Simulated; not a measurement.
Question: All-electron atom: the rutherfordium ion Rf4+ in [Rn] 5f14. All-electron calculation, scalar-relativistic Kohn-Sham, r2SCAN, spin-polarised, spherical densities, finite nucleus; meta-GGA in the generalised Kohn-Sham scheme; Fermi nuclear charge, rms radius 5.95 fm (estimated from 0.836 A^(1/3) + 0.57 fm). Program: a radial shooting solver on a logarithmic mesh with Libxc functionals. Some entries of the table are withheld. Estimate them.

orbital  occ.  eigenvalue (eV)  <r> (bohr)
1s          2        -157847.7     0.01124
2s          2        -31091.17     0.04711
2p          6        -24503.19     0.04576
3s          2        -8193.911      0.1221
3p          6        -6409.130      0.1294
3d         10        -5145.729      0.1187
4s          2        -2270.536      0.2614
4p          6        -1689.512      0.2872
4d         10              (1)      0.2967
4f         14        -729.8138      0.2851
5s          2              (2)      0.5272
5p          6        -381.0116         (3)
5d         10        -211.6663      0.6887
6s          2              (4)       1.140
6p          6         -72.4037       1.419
5f         14              (5)      0.9277

Answer: 
(1) 4d eigenvalue (eV): -1205.592
(2) 5s eigenvalue (eV): -568.2601
(3) 5p <r> (bohr): 0.6009
(4) 6s eigenvalue (eV): -117.5153
(5) 5f eigenvalue (eV): -56.6055

Time and hardware: the calculation behind this took 0.37 s of wall time on one thread (processor not recorded).
